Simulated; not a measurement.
Reactions of AlClFHO (`[OH][Al]([F])[Cl]`).

Calculated with an electronic-structure code (gas phase, PBE0-D4/def2-TZVP geometries, no zero-point term in ΔE). CCSD(T)/CBS is the MP2 limit (def2-TZVPP, def2-QZVPP) plus CCSD(T) − MP2 in def2-TZVPP, frozen cores. Small cases extrapolate CCSD(T) itself. Functionals use def2-TZVPP. Open shells (•) are unrestricted, without spin–orbit coupling. Spin–orbit coupling would lower the free atoms: a little for Al, Cl, F, O. Elements past krypton have def2 core potentials. Bonds to Br, Se, Te are less sure, by a few kJ/mol each and by 10 to 20 or more in all where they break to atoms, as the def2 sets lack core-valence functions. Scalar relativity is left out up to krypton. Each species was taken in one conformer, which may not be the lowest.

```tsv
reaction	r2SCAN-D4 (kcal/mol)	ωB97M-V (kcal/mol)	revPBE-D4 (kcal/mol)	PBE-D4 (kcal/mol)	CCSD(T)/CBS(def2) (kcal/mol)
`[OH][Al]([F])[Cl]` → Al• + Cl• + F• + H• + O•	469.7	467.6	455.7	470.4	472.9
`[OH][Al]([F])[Cl]` + `[SiH3]`• → `[O][Al]([F])[Cl]`• + SiH₄	33.6	31.4	33.4	35.5	34.2
`[OH][Al]([F])[Cl]` + H₂S → `[F][Al]([SH])[Cl]` + H₂O	5.1	5.5	3.2	3.3	4.7
`[OH][Al]([F])[Cl]` + `C[SeH]` → `C[Se][Al]([F])[Cl]` + H₂O	4.6	4.9	2.2	2.3	3.4
`[OH][Al]([F])[Cl]` + H₂S → `[OH][Al]([SH])[Cl]` + H–F	15.6	15.8	13.2	13.4	15.2
`[OH][Al]([F])[Cl]` + H–F → `[F][Al]([F])[Cl]` + H₂O	-9.8	-9.7	-9.3	-9.4	-10.1
`[OH][Al]([F])[Cl]` + H₂O → `[OH][Al]([OH])[Cl]` + H–F	10.7	10.6	10.1	10.2	10.9
`[OH][Al]([F])[Cl]` → H• + `[O][Al]([F])[Cl]`•	125.7	128.6	123.8	126.8	131.5
`[OH][Al]([F])[Cl]` + HBr → `[OH][Al]([Cl])[Br]` + H–F	5.4	5.2	4.1	4.3	4.3
`[OH][Al]([F])[Cl]` + H₂Te → `[OH][Al]([F])[TeH]` + HCl	10.9	11.3	9.4	8.8	9.8
```

Largest T1 diagnostic: 0.018, for Al•.

Extrapolated directly: `[OH][Al]([F])[Cl]` → Al• + Cl• + F• + H• + O•; `[OH][Al]([F])[Cl]` + H–F → `[F][Al]([F])[Cl]` + H₂O; `[OH][Al]([F])[Cl]` + H₂O → `[OH][Al]([OH])[Cl]` + H–F.

Wall-clock times of runs on species here (2 to 8 atoms): revPBE-D4/def2-TZVPP single point (18 runs), 0.15 to 3.7 s each on 2 to 4 threads; r2SCAN-D4/def2-TZVPP single point (18 runs), 0.45 to 10 s each on 2 to 4 threads; CCSD(T)/def2-QZVPP single point (11 runs), 0.75 to 37 s each on 2 to 4 threads, plus one NVIDIA H100 GPU for 2 of the runs; PBE0-D4/def2-TZVP vibrational analysis (18 runs), 0.8 s to 2.7 min each on 2 to 4 threads. They ran on AMD EPYC 7R13 or Arm Neoverse V1 (where recorded). Some hosts and some GPUs were shared with other jobs. The program was a development build.
